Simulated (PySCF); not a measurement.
**Two-component Hartree-Fock for Pa⁴⁶⁺ (protactinium, charge +46)**

Start: [Kr] 4d9; 4d3/2 filled at m_j = -3/2, -1/2, +1/2, +3/2; 4d5/2 filled at m_j = -3/2, -1/2, +1/2, +3/2, +5/2. Calculated with PySCF 2.14 in an even-tempered Gaussian basis (16 s from 6.3 bohr⁻², ratio 2.8; 14 p from 8.2 bohr⁻², ratio 2.8; 9 d from 8.2 bohr⁻², ratio 2.8; 3 f from 36 bohr⁻², ratio 3): generalised Hartree-Fock with the X2C-1e Hamiltonian and a Gaussian nucleus; one run each with spin-orbit coupling (SO) switched off, then screened by Boettger's factors.

```json
{"spinor shell": "1s1/2", "electrons": "2", "ε, spin-free (eV)": "-115432.1", "ε, screened SO (eV)": "-115358.8", "weight of nominal j (screened SO)": "1.000", "rms radius, screened SO (bohr)": "0.0155"}
{"spinor shell": "2s1/2", "electrons": "2", "ε, spin-free (eV)": "-23407.0", "ε, screened SO (eV)": "-23383.6", "weight of nominal j (screened SO)": "1.000", "rms radius, screened SO (bohr)": "0.0630"}
{"spinor shell": "2p1/2", "electrons": "2", "ε, spin-free (eV)": "-19926.2", "ε, screened SO (eV)": "-22595.4", "weight of nominal j (screened SO)": "1.000", "rms radius, screened SO (bohr)": "0.0528"}
{"spinor shell": "2p3/2", "electrons": "4", "ε, spin-free (eV)": "-19926.2", "ε, screened SO (eV)": "-18967.8", "weight of nominal j (screened SO)": "1.000", "rms radius, screened SO (bohr)": "0.0622"}
{"spinor shell": "3s1/2", "electrons": "2", "ε, spin-free (eV)": "-7534.0", "ε, screened SO (eV)": "-7526.2", "weight of nominal j (screened SO)": "1.000", "rms radius, screened SO (bohr)": "0.159"}
{"spinor shell": "3p1/2", "electrons": "2", "ε, spin-free (eV)": "-6545.6", "ε, screened SO (eV)": "-7172.3", "weight of nominal j (screened SO)": "1.000", "rms radius, screened SO (bohr)": "0.151"}
{"spinor shell": "3p3/2", "electrons": "4", "ε, spin-free (eV)": "-6545.6", "ε, screened SO (eV)": "-6313.3", "weight of nominal j (screened SO)": "1.000", "rms radius, screened SO (bohr)": "0.169"}
{"spinor shell": "3d3/2", "electrons": "4", "ε, spin-free (eV)": "-5660.8", "ε, screened SO (eV)": "-5764.1", "weight of nominal j (screened SO)": "1.000", "rms radius, screened SO (bohr)": "0.147"}
{"spinor shell": "3d5/2", "electrons": "6", "ε, spin-free (eV)": "-5660.8", "ε, screened SO (eV)": "-5587.0", "weight of nominal j (screened SO)": "1.000", "rms radius, screened SO (bohr)": "0.151"}
{"spinor shell": "4s1/2", "electrons": "2", "ε, spin-free (eV)": "-3286.9", "ε, screened SO (eV)": "-3284.2", "weight of nominal j (screened SO)": "1.000", "rms radius, screened SO (bohr)": "0.330"}
{"spinor shell": "4p1/2", "electrons": "2", "ε, spin-free (eV)": "-2924.2", "ε, screened SO (eV)": "-3125.3", "weight of nominal j (screened SO)": "1.000", "rms radius, screened SO (bohr)": "0.328"}
{"spinor shell": "4p3/2", "electrons": "4", "ε, spin-free (eV)": "-2924.2", "ε, screened SO (eV)": "-2848.0", "weight of nominal j (screened SO)": "1.000", "rms radius, screened SO (bohr)": "0.363"}
{"spinor shell": "4d3/2", "electrons": "4", "ε, spin-free (eV)": "-2576.6", "ε, screened SO (eV)": "-2608.6", "weight of nominal j (screened SO)": "0.998", "rms radius, screened SO (bohr)": "0.345"}
{"spinor shell": "4d5/2", "electrons": "5", "ε, spin-free (eV)": "-2576.6", "ε, screened SO (eV)": "-2553.5", "weight of nominal j (screened SO)": "0.999", "rms radius, screened SO (bohr)": "0.354"}
```

| quantity | spin-free | screened SO |
| --- | --- | --- |
| E (hartree) | -25785.23169 | -25864.17761 |
| M_J | 5/2 | 5/2 |
| ⟨J²⟩ | 8.750 | 8.750 |
| ⟨L²⟩ | 6.000 | 6.221 |
| ⟨S²⟩ | 0.750 | 0.971 |

Each row is a mean over spinors that exchange with the open shell spreads, by up to 18.456 eV (4p3/2).

Breit and QED terms are absent; they matter most for the inner s and p1/2 levels.

Densities and radii are taken from the X2C orbitals without a picture-change correction, which distorts them close to the nucleus.

Without spin-orbit coupling the j labels of p, d and f shells carry no meaning; the spin-free column gives the mean over the occupied spinors of each nl shell.

Run time: the PySCF run behind this needed 7.6 s of wall time on one thread of Arm Neoverse V1. The host was shared with other jobs, which can slow a run. Work shared with other runs, such as the integrals, isn't counted.
